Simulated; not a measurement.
Exchange energies: the exact (Fock) value of the Kohn-Sham orbitals and density-functional approximations, in hartree. Species: Ra [Rn] 7s2; In2+ [Kr] 4d10 5s1. All-electron calculation, non-relativistic Kohn-Sham, PBE, spin-polarised, spherical densities, point nucleus. Program: a radial shooting solver on a logarithmic mesh with Libxc functionals. Every spin shell is full or empty, so the densities are truly spherical. Functionals are evaluated on that one density, not self-consistently.

\begin{tabular}{lrr}
functional & Ra & In2+ \\ \hline
exact & -401.304 & -153.367 \\
LDA & -386.51 & -145.85 \\
B88 & -401.39 & -153.40 \\
PBEsol & -394.20 & -149.86 \\
OPTX & -409.14 & -155.24 \\
AM05 & -387.22 & -146.38 \\
G96 & -403.02 & -153.89 \\
EV93 & -398.97 & -152.94 \\
APBE & -402.06 & -153.84 \\
TPSS & -399.34 & -152.94 \\
revTPSS & -397.55 & -151.96 \\
SCAN & -401.32 & -153.63 \\
r2SCAN & -400.35 & -153.22 \\
MS2 & -398.47 & -152.47 \\
Tao-Mo & -397.81 & -152.13 \\
MVS & -401.40 & -153.48 \\
\end{tabular}

Of two timed runs behind this, the shorter needed 0.16 s of wall time and the longer 0.22 s, on one thread (processor not recorded).
